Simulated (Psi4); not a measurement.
The Psi4 input:
```
memory 2 GB

molecule mol {
0 2
  C     1.482554    0.659323   -0.016558
  C    -0.031544    0.783952    0.002485
  S    -0.844717   -0.823715    0.008237
  H    -0.371046    1.312006    0.895435
  H    -0.392973    1.316748   -0.878969
  H     1.933955    1.649482   -0.019490
  H     1.830643    0.118414    0.860426
  H     1.808830    0.123132   -0.904755
}

set basis def2-svp
set reference uhf
set freeze_core true

energy('mp2')
print_variables()
```

Q: Estimate the number of basis functions that MP2/def2-SVP run with Psi4 returns for this input.

A: 71

Q: Give the SCF-reference <S^2> at the level MP2/def2-SVP.

A: 0.759

Q: Estimate the MP2 correlation energy that MP2/def2-SVP returns for this input.

A: -0.3949 Eh

Q: Predict the total energy from MP2/def2-SVP.

A: -476.366139 Ha

Q: Estimate the nuclear repulsion energy that MP2/def2-SVP returns for this input.

A: 98.6266 Eh

These values belong to the state on which the SCF converged, which isn't shown to be the lowest.
